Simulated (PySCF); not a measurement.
C5H7ClO3.
SMILES: `C(C(=C)Cl)OC(OC)=O`

The closed-shell SCF was solved with PySCF and density fitting under several settings on one GFN2-xTB geometry (grid level 2 and gas phase unless stated).

```tsv
settings	basis functions	SCF cycles	E (Eh)	HOMO (eV)	LUMO (eV)	dipole (D)
PBE0/pcSseg-1	195	15	-879.9242	-7.60	-0.13	2.00
PBE0/def2-SVPD	252	15	-879.5669	-7.65	-0.29	1.99
```

Q: Estimate the rows for these settings: (1) wB97X-D/pcSseg-1, start guess sap, energy threshold 1e-11 Eh; (2) WP04/pcSseg-1, fitting basis def2-universal-jkfit, start guess atom.

A: 
```
                                                           settings  basis functions  SCF cycles     E (Eh)  HOMO (eV)  LUMO (eV)  dipole (D)
       wB97X-D/pcSseg-1, start guess sap, energy threshold 1e-11 Eh              195          22  -880.4025      -9.47       1.67        2.07
WP04/pcSseg-1, fitting basis def2-universal-jkfit, start guess atom              195          12  -893.8501      -8.72      -2.29        1.99
```

Q: Over all rows, what range does the HOMO–LUMO gap span?

A: From 6.43 eV (WP04/pcSseg-1, fitting basis def2-universal-jkfit, start guess atom) to 11.14 eV (wB97X-D/pcSseg-1, start guess sap, energy threshold 1e-11 Eh). The functional of the narrowest has 12 % exact exchange, that of the widest range-separated exact exchange.

Q: And the dipole moment?

A: From 1.99 D to 2.07 D; the largest is 1.04 times the smallest, and the median is 2.00 D.

Q: Compare two rows with the functional PBE0: PBE0/pcSseg-1 and PBE0/def2-SVPD. Which energy is lower, and by how much?

A: PBE0/pcSseg-1 (195 functions) lies 0.3573 Eh or 224 kcal/mol below PBE0/def2-SVPD (252 functions). The smaller set gives the lower energy; the two sets aren't nested, so the variational bound doesn't order them by size.

Whole jobs, the steps after the SCF included, on one thread of an Arm Neoverse N1, on a shared host:

| settings | work after the SCF | wall time | peak memory |
| --- | --- | --- | --- |
| PBE0/pcSseg-1 | shieldings, charges and field gradients, density and orbital grids written | 65 s | 0.85 GiB |
| PBE0/def2-SVPD | 6 singlets by full TDDFT, 2 Tamm–Dancoff triplets, polarisability, density and orbital grids written | 1.7 min | 0.99 GiB |
| wB97X-D/pcSseg-1, start guess sap, energy threshold 1e-11 Eh | shieldings, charges and field gradients | 87 s | 1.1 GiB |
| WP04/pcSseg-1, fitting basis def2-universal-jkfit, start guess atom | shieldings | 46 s | 0.83 GiB |

wB97X-D ran without the empirical dispersion term, which would shift the total energy alone. Cycle counts include a coarse-grid stage where the run had one. WP04 was designed for NMR shieldings or shifts; total energies of different functionals aren't comparable.

Conformer computed: `[CH2:1]=[C:2]([Cl:3])[CH2:4][O:5][C:6](=[O:7])[O:8][CH3:9]`: C1–C2–C4–O5 0°, C2–C4–O5–C6 180°, C4–O5–C6–O7 0°, O5–C6–O8–C9 180°.

One conformer stands for the species.
